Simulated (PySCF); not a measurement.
## In(CO)H3, CH₃InO: shieldings with and without spin–orbit coupling

Bonds: In1-C2 2.575 Å, C2-O3 1.124 Å. In1 carries H4, H5, H6.

[PySCF 2.14.0: GIAO shieldings; PBE0/pcJ-1 (dyall-v2z on In), no solvent, Gaussian nuclear model, PBE0-D3(BJ)/def2-SVP geometry]

Equivalent atoms are averaged.

Isotropic shieldings, Schrödinger Hamiltonian:
```json
{"atoms": "In1", "σ (ppm)": "2994"}
{"atoms": "O3", "σ (ppm)": "-89.7"}
{"atoms": "C2", "σ (ppm)": "-11.0"}
{"atoms": "H4/H5/H6", "σ (ppm)": "26.83"}
```

Question: How do these values change with scalar relativity and with spin–orbit coupling?

Answer: 
```json
{"atoms": "In1", "place against the nearest atom past Zn": "itself", "scalar change": "-15", "spin change": "+801", "σ, full (ppm)": "3780"}
{"atoms": "O3", "place against the nearest atom past Zn": "2 bonds away", "scalar change": "-0.6", "spin change": "+3.5", "σ, full (ppm)": "-86.8"}
{"atoms": "C2", "place against the nearest atom past Zn": "bonded", "scalar change": "-0.8", "spin change": "+7.6", "σ, full (ppm)": "-4.2"}
{"atoms": "H4/H5/H6", "place against the nearest atom past Zn": "bonded", "scalar change": "-0.50", "spin change": "-2.25", "σ, full (ppm)": "24.07"}
```

Scalar change: spin-free X2C less non-relativistic. Spin change: spin–orbit X2C less spin-free X2C; at a heavy nucleus it also holds the spin-dependent field terms, which shield all compounds of the element alike (a few ppm at F already). Among H and C the largest spin change is at C2 (bonded): shielded by 7.6 ppm, so its chemical shift falls against a spin-free estimate.

Question: How much does spin–orbit coupling lower the total energy, and what happens to the HOMO–LUMO gap?

Answer: With screened-nuclear spin–orbit coupling the energy falls by 19.9 eV, nearly all of it in the cores of the heavy atoms; the gap goes from 6.15 to 6.09 eV.

Run times: 3 timed runs behind this (PBE0/pcJ-1 In:dyall-v2z NMR shielding; inputs of 6 atoms) took 17 to 60 s of wall time each, on one thread of Arm Neoverse V2. The hosts were shared, so the times are rough.
